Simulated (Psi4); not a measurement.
C4H10N, doublet, at a GFN2-xTB geometry, with bond 14-4 at 2.0 times its length. Base run: HF/6-31G run with Psi4.

Psi4 was given this input:
```
memory 2 GB

molecule mol {
0 2
C     0.190152    1.210247   -0.903000
C     0.032423    0.042084    0.081521
C     0.525505   -1.264212   -0.615434
C    -1.446349   -0.163961    0.454907
N     0.773886    0.156890    1.262454
H    -0.401783    1.040118   -1.799228
H    -0.145686    2.134156   -0.435420
H     1.233047    1.329205   -1.193558
H     0.431501   -2.099784    0.071159
H    -0.080138   -1.443924   -1.499529
H     1.568251   -1.159588   -0.903888
H    -1.527983   -0.958470    1.190197
H    -1.842048    0.749692    0.890919
H    -2.611836   -0.677837   -1.306126
H     1.566350    0.786318    1.159818
}

set {
  basis 6-31g
  reference uhf
}

energy('scf')
print_variables()
```

Each row names what was changed in the base input (with any setting that the change needs).

```json
[
 {"change": "base", "ΔE vs base (mEh)": "0.000", "SCF cycles": "16", "basis functions": "65", "outcome": "converged"},
 {"change": "scf_type = dfdirj+link", "ΔE vs base (mEh)": "-0.222", "SCF cycles": "16", "basis functions": "65", "outcome": "converged"},
 {"change": "cholesky_tolerance = 1e-3 (with scf_type cd)", "ΔE vs base (mEh)": "5.544", "SCF cycles": "16", "basis functions": "65", "outcome": "converged"},
 {"change": "scf_initial_accelerator = ediis", "ΔE vs base (mEh)": "0.000", "SCF cycles": "16", "basis functions": "65", "outcome": "converged"},
 {"change": "basis_guess = sto-3g", "ΔE vs base (mEh)": "0.000", "SCF cycles": "13", "basis functions": "65", "outcome": "converged"},
 {"change": "df_basis_scf = cc-pvtz-jkfit", "ΔE vs base (mEh)": "-0.113", "SCF cycles": "16", "basis functions": "65", "outcome": "converged"},
 {"change": "d_convergence = 1e-8", "ΔE vs base (mEh)": "0.000", "SCF cycles": "26", "basis functions": "65", "outcome": "converged"},
 {"change": "guess = core", "ΔE vs base (mEh)": "-42.039", "SCF cycles": "20", "basis functions": "65", "outcome": "another SCF solution"},
 {"change": "guess = sap", "ΔE vs base (mEh)": "-42.199", "SCF cycles": "17", "basis functions": "65", "outcome": "another SCF solution"},
 {"change": "d_convergence = 1e-10", "ΔE vs base (mEh)": "0.000", "SCF cycles": "36", "basis functions": "65", "outcome": "converged"},
 {"change": "guess = modhuckel", "ΔE vs base (mEh)": "0.000", "SCF cycles": "17", "basis functions": "65", "outcome": "converged"},
 {"change": "diis_max_vecs = 3", "ΔE vs base (mEh)": "0.000", "SCF cycles": "59", "basis functions": "65", "outcome": "converged"},
 {"change": "basis_guess = true", "ΔE vs base (mEh)": "0.000", "SCF cycles": "11", "basis functions": "65", "outcome": "converged"}
]
```

A guess, shift, damping, solver or small numerical setting can't move a converged solution much, so rows marked as another SCF solution ended in a different state.

Open shells are given as the SCF converged; they aren't shown to be the lowest states, and a large step between rows can be another state.
